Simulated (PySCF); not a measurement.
Ground-state electric properties of a mixed set of molecules.

All values: CAM-B3LYP/def2-SVPD (PySCF) at PBE0-D3(BJ)/def2-SVP geometries, gas phase, one conformer each. Core orbitals are frozen in the response; Δα² is half the sum of the squared differences of the principal polarisabilities.

Question: Rank by HOMO energy, highest first.
A. `CC(=O)N=C(C)C`
B. `[Cl][Cu]<-[S]1CCCC1`
C. `C#C[SiH2]O[SiH2]O[SiH3]`
D. `FC1=C[C@@H](F)C=CC1`
E. `FC1=C(F)CCC=C1`
F. `F/C=C1C=C\1CCF`

Answer: F (-7.10 eV), E (-7.61 eV), B (-8.15 eV), A (-8.60 eV), D (-8.92 eV), C (-9.71 eV).

Question: Rank by vertical ionisation energy (ΔSCF), lowest first.
A. `F/C=C1C=C\1CCF`
B. `FC1=C[C@@H](F)C=CC1`
C. `[SiH2](C#C)O[SiH2]O[SiH3]`
D. `F[C@@H]1C[SiH2]1`
E. `FC1=C(F)CCC=C1`

Answer: A (7.95 eV), E (8.41 eV), D (9.35 eV), B (9.78 eV), C (10.47 eV).

Question: Rank by HOMO–LUMO gap, lowest first.
A. `F/C=C1C=C\1CCF`
B. `CC(=O)N=C(C)C`
C. `[Cl][Cu]<-[S]1CCCC1`
D. `C=C(F)/C=C/C=C/F`
E. `C#C[SiH2]O[SiH2]O[SiH3]`
F. `F[C@@H]1C[SiH2]1`

Answer: D (7.00 eV), A (7.75 eV), C (8.30 eV), B (8.96 eV), F (9.29 eV), E (10.07 eV).

All values together:

```csv
SMILES,formula,μ (D),HOMO (eV),LUMO (eV),α (Å³),Δα (Å³),electrons,α per electron (Å³),ΔSCF removal energy (eV)
C#C[SiH2]O[SiH2]O[SiH3],C2H8O2Si3,1.02,-9.71,0.36,14.97,2.98,78,0.192,10.47
[Cl][Cu]<-[S]1CCCC1,C4H8ClCuS,8.57,-8.15,0.15,14.79,3.40,94,0.157,–
CC(=O)N=C(C)C,C5H9NO,3.80,-8.60,0.36,10.83,4.22,54,0.200,–
FC1=C[C@@H](F)C=CC1,C6H6F2,2.49,-8.92,0.82,10.15,4.96,60,0.169,9.78
CC(C)(C)N=C=O,C5H9NO,3.37,-9.39,0.86,10.51,3.90,54,0.195,–
F[C@@H]1C[SiH2]1,C2H5FSi,1.97,-8.39,0.90,7.80,2.21,40,0.195,9.35
FC1=C(F)CCC=C1,C6H6F2,3.14,-7.61,0.10,10.26,4.21,60,0.171,8.41
F/C=C1C=C\1CCF,C6H6F2,4.11,-7.10,0.64,10.77,5.95,60,0.179,7.95
C=C(F)/C=C/C=C/F,C6H6F2,0.86,-7.63,-0.63,13.62,16.09,60,0.227,8.32
```

Conformers: `[CH:1]#[C:2][SiH2:3][O:4][SiH2:5][O:6][SiH3:7]` with C2–Si3–O4–Si5 3°, Si3–O4–Si5–O6 -48°, O4–Si5–O6–Si7 -12°; `[Cl][Cu]<-[S]1CCCC1` (singlet state); `[CH3:1][C:2](=[O:3])[N:4]=[C:5]([CH3:6])[CH3:7]` with C1–C2–N4–C5 117°; `[F:1][C:2]1=[C:3]([F:4])[CH2:5][CH2:6][CH:7]=[CH:8]1` with C2–C3–C5–C6 31°, C3–C5–C6–C7 -43°, C5–C6–C7–C8 32°, F1–C2–C8–C7 169°; `[F:1]/[CH:2]=[C:3]1[CH:4]=[C:5]\1[CH2:6][CH2:7][F:8]` with C4–C5–C6–C7 7°, C5–C6–C7–F8 -59°; `[CH2:1]=[C:2]([F:3])/[CH:4]=[CH:5]/[CH:6]=[CH:7]/[F:8]` with C1–C2–C4–C5 179°, C4–C5–C6–C7 179°.

A dash marks a removal energy that wasn't run or isn't settled.

Question: By how much does the ΔSCF value exceed −ε(HOMO) over the species that have both?

Answer: By 0.69 to 0.96 eV, 0.82 eV on average, over 6 species.

Run times: 9 timed runs behind this (TDDFT CAM-B3LYP/def2-SVPD; inputs of 9 to 16 atoms) needed 16 s to 10 min of wall time each (median 2.5 min), on one thread of various Arm Neoverse and Intel Xeon processors (where recorded). Some hosts were shared, so the times are rough.
